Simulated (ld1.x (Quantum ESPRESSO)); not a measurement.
## Building the ultrasoft potential for Po (PBEsol, scalar-relativistic).

polonium (Po), ultrasoft, made with ld1.x (Quantum ESPRESSO) 7.5 (PBEsol, scalar-relativistic). Core [Xe] 4f14, reference 5d10 6s2 6p4. Waves: 6s (bound): rcut 1.30, rcutus 1.65 bohr; 6s channel at -0.9 Ry: rcut 1.30, rcutus 1.65 bohr; 6p (bound): rcut 1.95, rcutus 2.10 bohr; 6p channel at 0.8 Ry: rcut 1.95, rcutus 2.10 bohr; 5d (bound): rcut 1.45, rcutus 1.70 bohr; 5d channel at 0.15 Ry: rcut 1.45, rcutus 1.70 bohr. Local part: all-electron potential smoothed inside 1.40 bohr (lloc = -1). Core correction: none. Augmentation charge: PSQ, radius 1.35 bohr.

Task: Does this generation succeed?

Result: No. ld1.x (Quantum ESPRESSO) 7.5 stopped with "chargeps: negative rho": the pseudo-density turned negative during the self-consistent test, most likely because a state had been found with a wrong node count and its wave set to zero before. Before that it printed "Warning: n=1, l=0 expected 0 nodes, found 1".

Timing: the calculation behind this lasted 0.14 s of wall time on one thread (processor not recorded).
